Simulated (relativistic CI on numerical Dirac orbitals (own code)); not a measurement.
## Cm29+: q coefficients and field-shift factors

Calculated at this level of theory: Dirac-Coulomb-Breit CI, orbitals from a KLI potential per configuration, derivatives by finite differences, unscaled Slater integrals, QED left out (own radial code, finite nucleus).

CI space (outside the closed core [Kr] 4d10 4f14): 5s²5p⁵, 5s5p⁶, 5s²5p⁴5d, 5s5p⁵5d, 5s²5p⁴5f, 5s5p⁵5f. Double excitations out of closed p, d and f shells are left out; levels of such configurations are missing from the list, as are those of other unlisted configurations, and high levels can miss mixing partners.

With x = (α/α₀)² − 1 an excitation energy changes as ω = ω₀ + qx; K = 2q/ω₀ is the relative enhancement. Terms are leading LS components, so labels can repeat. The field-shift factor is F = δν/δ⟨r²⟩ for the transition from the lowest level.

Lowest level 5s²5p⁵ ²P°3/2.

| Level | ω₀ (cm⁻¹) | q (cm⁻¹) | F (GHz/fm²) |
| --- | --- | --- | --- |
| 5s²5p⁵ ²P°1/2 | 718909 | 1.048e+06 | -678 |
| 5s²5p⁴5d ⁴D3/2 | 901728 | 44610 | 59.1 |
| 5s²5p⁴5d ⁴D5/2 | 915452 | 52670 | 58.4 |
| 5s²5p⁴5d ⁴P1/2 | 918558 | 57880 | 9.89 |
| 5s²5p⁴5d ²F7/2 | 928410 | 46290 | 57.1 |
| 5s²5p⁴5d ²D3/2 | 975474 | 51120 | 59.8 |
| 5s²5p⁴5d ²F7/2 | 1031725 | 173600 | 71.8 |
| 5s²5p⁴5d ⁴F9/2 | 1036237 | 172800 | 71.4 |
| 5s²5p⁴5d ²P1/2 | 1054858 | 227100 | -199 |
| 5s²5p⁴5d ²D5/2 | 1110852 | 175100 | 77.2 |
| 5s²5p⁴5d ²P3/2 | 1144877 | 188000 | 64.5 |
| 5s²5p⁴5d ²D5/2 | 1165701 | 195100 | 54.3 |
| 5s5p⁶ ²S1/2 | 1383910 | 1.139e+06 | -4360 |

At this charge energies of transitions that change n are usually good to better than 1 %, and those within a shell (Δn = 0) to a few per cent.

(1) Which transition from the lowest level has the largest |K|?

## Answers

(1) 5s²5p⁵ ²P°1/2 at 718909 cm⁻¹, K = 2.92.
